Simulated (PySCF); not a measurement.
# Partial charges of B(py)F3

Species: B(py)F3, C5H5BF3N.
Structure used (PBE0-D3(BJ)/def2-SVP), in Å, numbered top down from 1:
```
atom  x, y, z in Å
B1    -0.1182    0.1342   -2.2829
N2     0.0008    0.0113   -0.6314
C3     1.0662    0.4876    0.0168
C4     1.1418    0.4451    1.4027
C5     0.0809   -0.1080    2.1155
C6    -1.0192   -0.6078    1.4200
C7    -1.0213   -0.5339    0.0354
H8     1.8512    0.8989   -0.6202
H9     2.0235    0.8398    1.9096
H10    0.1111   -0.1519    3.2068
H11   -1.8674   -1.0540    1.9409
H12   -1.8374   -0.9137   -0.5823
F13    1.1437    0.4629   -2.7047
F14   -1.0466    1.1174   -2.4956
F15   -0.5418   -1.1039   -2.6867
```

Density: PBE0/pcSseg-1 (PySCF); schemes: Mulliken, IAO, Hirshfeld and ESP-fitted. Geometry: PBE0-D3(BJ)/def2-SVP, one conformer, isolated molecule.

Task: Give the atomic charges in each scheme.

Result: In e; atoms taken as equivalent share a row and are averaged (×n: the atom named and its like, n in all):

```
       atom                   environment  Mulliken     IAO  Hirshfeld  ESP-fitted
         B1     boron bonded to 3 F and N    +0.839  +0.760     +0.226      +0.731
         N2  nitrogen bonded to B and 2 C    -0.594  -0.092     -0.016      -0.107
      C3/C7   carbon bonded to C, N and H    +0.266  +0.018     +0.062      +0.098
      C4/C6    carbon bonded to 2 C and H    -0.184  -0.157     -0.030      -0.242
         C5    carbon bonded to 2 C and H    +0.013  -0.094     -0.004      +0.027
     H8/H12                hydrogen on C3    +0.154  +0.194     +0.076      +0.145
     H9/H11                hydrogen on C4    +0.129  +0.175     +0.071      +0.173
        H10                hydrogen on C5    +0.127  +0.173     +0.072      +0.138
F13/F14/F15          fluorine bonded to B    -0.371  -0.403     -0.212      -0.379
```

Mean size of the charges over all atoms: Mulliken 0.277 e, ESP-fitted 0.230 e, IAO 0.228 e, Hirshfeld 0.096 e. Each set sums to the total charge, 0, to within 0.001 e. The Hirshfeld scheme divides the density at each point in proportion to the densities of the neutral, spherically averaged free atoms.

Lowest charge. The schemes don't all agree: Mulliken N2 (-0.594); IAO F13/F14/F15 (-0.403); Hirshfeld F13/F14/F15 (-0.212); ESP-fitted F13/F14/F15 (-0.379).

Highest charge. All schemes agree: Mulliken B1 (+0.839); IAO B1 (+0.760); Hirshfeld B1 (+0.226); ESP-fitted B1 (+0.731).

Task: Sum the charges by element, for elements with more than one atom.

Result: 
| element | atoms | Mulliken | IAO | Hirshfeld | ESP-fitted |
| --- | --- | --- | --- | --- | --- |
| C | 5 | +0.177 | -0.371 | +0.061 | -0.263 |
| H | 5 | +0.692 | +0.912 | +0.365 | +0.775 |
| F | 3 | -1.114 | -1.208 | -0.635 | -1.137 |

Task: How closely do the schemes follow one another over all atoms?

Result: Correlation coefficient and root-mean-square difference: IAO with ESP-fitted 0.98, 0.058 e; IAO with Hirshfeld 0.95, 0.183 e; Hirshfeld with ESP-fitted 0.94, 0.178 e; Mulliken with ESP-fitted 0.91, 0.145 e; Mulliken with IAO 0.88, 0.165 e; Mulliken with Hirshfeld 0.84, 0.250 e.

Timing: the PBE0/pcSseg-1 NMR shielding run behind this (15 atoms in its input) took 34 s of wall time on one thread of Arm Neoverse V2, with a peak memory of 1 GiB. The host was shared with other jobs, which can slow a run.
